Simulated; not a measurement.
One start relaxed at several levels (unnamed code in def2-TZVP with def2 ECPs; the program runs unrestricted): tetraantimony, multiplicity 3.

```xyz
4

Sb     1.5983    -0.1458    -0.4822
Sb    -0.9098    -1.3045    -0.7130
Sb    -0.1310    -0.0948     1.7127
Sb    -0.5575     1.5451    -0.5175
```
Charge 0, spin multiplicity 3.

Bonds are judged by distance (1.2 times the sum of covalent radii, 1.32 for bridging hydrogen, 1.5 where pieces are held stiffly; atoms across a flat four-ring of two O, N, S or halogen bridges, and doubly bridged s-block atoms, are not joined).

The multiplicity alone is fixed; the levels may sit in different spatial states.

```tsv
level	first stationary point	lowering from it (kcal/mol)	final structure	point group	Sb–Sb bonds (Å)	lowest mode (cm⁻¹)	rough cost (core-s, shared machine)
PBE	minimum	0.0	[Sb]1[Sb]2[Sb][Sb]12	C2v	2.832 to 2.893	72	300
r2SCAN	minimum	0.0	[Sb]1[Sb]2[Sb][Sb]12	C2v	2.813 to 2.861	76	500
B3LYP (VWN5)	minimum	0.0	[Sb]1[Sb]2[Sb][Sb]12	C2v	2.838 to 2.893	74	800
PBE0	minimum	0.0	[Sb]1[Sb]2[Sb][Sb]12	C2v	2.803 to 2.855	77	900
```

Spin–orbit coupling is left out, which matters for heavy atoms.
PBE: At this level the state lies 33.5 kcal/mol above the end found at multiplicity 1.
PBE, B3LYP (VWN5): At the end point <S²> = 2.01.
r2SCAN: At this level the state lies 31.2 kcal/mol above the end found at multiplicity 1.
r2SCAN, PBE0: At the end point <S²> = 2.02.
B3LYP (VWN5): At this level the state lies 30.1 kcal/mol above the end found at multiplicity 1.
PBE0: At this level the state lies 32.5 kcal/mol above the end found at multiplicity 1.
